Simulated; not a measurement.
Correlation energies from several functionals, in hartree. Species: Fr [Rn] 7s1; Bi [Hg] 6p3; La3+ [Xe]; Ge9+ [Ar] 3d5. Calculated with a radial shooting solver on a logarithmic mesh with Libxc functionals: non-relativistic Kohn-Sham, exchange-only PBE, spin-polarised, spherical densities, point nucleus. Every spin shell is full or empty, so the densities are truly spherical. Functionals are evaluated on that one density, not self-consistently.

| functional | Fr | Bi | La3+ | Ge9+ |
|---|---|---|---|---|
| PW92 | -9.0754 | -8.6246 | -5.3500 | -2.2324 |
| VWN5 | -9.1113 | -8.6599 | -5.3728 | -2.2431 |
| PZ | -9.0861 | -8.6309 | -5.3509 | -2.2198 |
| Wigner | -4.6654 | -4.4144 | -2.9080 | -1.1628 |
| Chachiyo | -8.9789 | -8.5303 | -5.2834 | -2.1927 |
| PBEsol | -6.0012 | -5.6938 | -3.3886 | -1.2668 |
| AM05 | -8.5615 | -8.1333 | -4.9949 | -2.0561 |
| OP (B88) | -4.6114 | -4.3832 | -2.7411 | -1.0971 |
| SCAN | -5.3960 | -5.1200 | -2.9902 | -1.0849 |
| r2SCAN | -5.4165 | -5.1377 | -3.0098 | -1.0950 |
| Tao-Mo | -5.2463 | -4.9729 | -2.9037 | -1.0433 |

Run times: 4 timed runs behind this needed 0.12 to 0.29 s of wall time each, on one thread (processor not recorded).
